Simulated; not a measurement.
Program: an electronic-structure code.

input.yaml

```yaml
crystal:
  periodic: [false, false, false]
  atoms:
    - { symbol: Si, position_ang: [-0.7963, 0.3991, -0.2385] }
    - { symbol: F, position_ang: [1.0356, 0.9947, 0.3124] }
    - { symbol: O, position_ang: [-0.3683, -1.1356, -0.0531] }
    - { symbol: C, position_ang: [0.5081, -1.7633, 0.8401] }
    - { symbol: H, position_ang: [-1.8538, 0.0969, -1.1911] }
    - { symbol: H, position_ang: [-1.2186, 1.2311, 0.8761] }
    - { symbol: H, position_ang: [0.9119, 1.6139, -0.7127] }
    - { symbol: O, position_ang: [-0.005, 1.7581, -1.5801] }
    - { symbol: H, position_ang: [1.4081, -1.1714, 1.0001] }
    - { symbol: H, position_ang: [0.0048, -1.9078, 1.799] }
    - { symbol: H, position_ang: [0.7779, -2.7341, 0.4235] }
    - { symbol: H, position_ang: [-0.6463, 0.4991, -0.2385] }
basis:
  gaussian: { orbitals: def2-SVP }
hamiltonian:
  xc: pbe
  dispersion: d4
neb:
  order_check: false
  images: 5
  f_tol: 0.05
  max_iterations: 8
  final_atoms:
    - { symbol: Si, position_ang: [-0.7963, 0.3991, -0.2385] }
    - { symbol: F, position_ang: [1.0356, 0.9947, 0.3124] }
    - { symbol: O, position_ang: [-0.3683, -1.1356, -0.0531] }
    - { symbol: C, position_ang: [0.5081, -1.7633, 0.8401] }
    - { symbol: H, position_ang: [-1.8538, 0.0969, -1.1911] }
    - { symbol: H, position_ang: [-1.2186, 1.2311, 0.8761] }
    - { symbol: H, position_ang: [0.9119, 1.6139, -0.7127] }
    - { symbol: O, position_ang: [-0.005, 1.7581, -1.5801] }
    - { symbol: H, position_ang: [1.4081, -1.1714, 1.0001] }
    - { symbol: H, position_ang: [0.0048, -1.9078, 1.799] }
    - { symbol: H, position_ang: [0.7779, -2.7341, 0.4235] }
    - { symbol: H, position_ang: [-0.4043, 2.6183, -1.4756] }
  initial_path: idpp
```

Launched with:

```bash
$ dft run input.yaml --threads 2 --pin off --max-ram 3072MiB --backend cpu --events-out ev --progress --plain --runs-dir out
```

Problem. What happens when this is run, and what is wrong with the input?

Solution. The last atom was typed 0.18 Å from the first. The program accepted the input, but its numbers aren't properties of this system. It did not converge within its limit.

```
WARN: NEB end point (image 0): max|allowed force component| = 3.672e3 eV/Å (the criterion of neb.relax_end_points is 1.000e-2). That is over neb.f_tol: it is no minimum, so the barrier can be far off. Relax it first
WARN: NEB end point (image 6): max|allowed force component| = 2.534e0 eV/Å (the criterion of neb.relax_end_points is 1.000e-2). That is over neb.f_tol: it is no minimum, so the barrier can be far off. Relax it first
NEB iter   1: max|band force component| = 1.163e2 eV/Å  barrier→ = 0.0000 eV  barrier← = 454.7493 eV  Δτ_max = 0.1931 Å  (207 SCF iters)
NEB iter   2: max|band force component| = 1.328e1 eV/Å  barrier→ = 0.0000 eV  barrier← = 454.7493 eV  Δτ_max = 0.2000 Å  (176 SCF iters)
NEB iter   3: max|band force component| = 1.323e1 eV/Å  barrier→ = 0.0000 eV  barrier← = 454.7493 eV  Δτ_max = 0.1009 Å  (177 SCF iters)
NEB iter   4: max|band force component| = 3.671e0 eV/Å  barrier→ = 0.0000 eV  barrier← = 454.7493 eV  Δτ_max = 0.1974 Å  (164 SCF iters)
NEB iter   5: max|band force component| = 4.783e0 eV/Å  barrier→ = 0.0000 eV  barrier← = 454.7493 eV  Δτ_max = 0.0991 Å  (165 SCF iters)
NEB iter   6: max|band force component| = 3.545e0 eV/Å  barrier→ = 0.0000 eV  barrier← = 454.7493 eV  Δτ_max = 0.0989 Å  (153 SCF iters)
NEB iter   7: max|band force component| = 1.897e0 eV/Å  barrier→ = 0.0000 eV  barrier← = 454.7493 eV  Δτ_max = 0.1898 Å  (147 SCF iters)
NEB iter   8: max|band force component| = 2.174e0 eV/Å  barrier→ = 0.0000 eV  barrier← = 454.7493 eV  Δτ_max = 0.0987 Å  (170 SCF iters)
Error: NEB band did not converge after 8 iterations: max|band force component| = 2.17e0 eV/Å (threshold 5.0e-2); raise `neb.max_iterations` in a new run, which can start from the last band evaluated (`neb.initial_path`, with `crystal.atoms` and `neb.final_atoms` set to its first and last images), …
```

Cost: the PBE-D4/def2-SVP path search behind this (12 atoms in its input) lasted 44 s of wall time on 2 threads of Intel Xeon 6975P-C (Granite Rapids), with a peak memory of 0.16 GiB. The host was shared with other jobs. The program was a development build.
